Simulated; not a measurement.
def2 core potentials replace the inner electrons of Bi.

Cartesian coordinates (Å):
```xyz
60

Bi     2.8592     0.2232     0.2469
Bi     0.2449     2.8431     0.2779
Bi     0.2486     0.2004     2.8679
Bi    -2.4968     0.1072     0.1397
Bi     0.1217    -2.5120     0.1033
Bi     0.1136     0.1349    -2.4868
O      1.7387     1.7025     1.7537
H      2.3062     2.2677     2.3196
O      1.2851     1.2793    -0.8972
O      1.2878    -0.9435     1.2839
O      1.7086    -1.3771    -1.3953
H      2.0197    -2.0620    -2.0232
O     -0.9123     1.2617     1.3096
O     -1.3900     1.7136    -1.3467
H     -2.0117     2.0330    -2.0334
O     -1.3718    -1.4158     1.7127
H     -2.0629    -2.0378     2.0222
O     -0.9913    -0.9912    -0.9860
O      4.0195     2.3837    -0.0175
O      2.4062     4.0003     0.0051
C      3.5655     3.5466    -0.1976
C      4.5732     4.5680    -0.8092
F      4.4326     4.5525    -2.1586
F      5.8445     4.2505    -0.5170
F      4.3340     5.8172    -0.3773
O     -0.0103     3.9813     2.4470
O     -0.0290     2.3541     4.0499
C     -0.2023     3.5209     3.6066
C     -0.7579     4.5677     4.6209
F     -2.0214     4.8999     4.2641
F     -0.0088     5.6864     4.6071
F     -0.7879     4.0905     5.8744
O      2.4119    -0.0804     4.0235
O      4.0227    -0.0609     2.4043
C      3.5774    -0.2432     3.5704
C      4.6490    -0.6854     4.6153
F      5.3177     0.4040     5.0547
F      5.5382    -1.5332     4.0643
F      4.0875    -1.2926     5.6746
O     -3.6600    -2.0634     0.1683
O     -2.0539    -3.6496    -0.1539
C     -3.2203    -3.1797    -0.2303
C     -4.2800    -4.0733    -0.9423
F     -5.4286    -4.1024    -0.2366
F     -3.8503    -5.3323    -1.1060
F     -4.5414    -3.5455    -2.1577
O      0.1602    -3.6532    -2.0777
O     -0.1425    -2.0290    -3.6491
C     -0.2278    -3.1998    -3.1924
C     -0.9381    -4.2469    -4.1019
F     -2.1589    -4.5072    -3.5862
F     -0.2381    -5.3988    -4.1370
F     -1.0898    -3.8040    -5.3579
O     -2.0604     0.1908    -3.6429
O     -3.6445    -0.1250    -2.0335
C     -3.1794    -0.1987    -3.2020
C     -4.0838    -0.8945    -4.2632
F     -4.1092    -0.1812    -5.4072
F     -5.3431    -1.0479    -3.8305
F     -3.5696    -2.1136    -4.5341
```
Charge 0, multiplicity 1.

### Question
Predict the HOMO–LUMO gap, HOMO, total energy, LUMO and dipole moment from the program with PBE0-D3(BJ)/def2-SVP // PBE-D3(BJ)/def2-SVP.

### Answer

```yaml
HOMO–LUMO gap: 5.80 eV
HOMO: -8.52 eV
total_energy: -137233.98 eV
LUMO: -2.72 eV
dipole_moment: 0.95 D
```
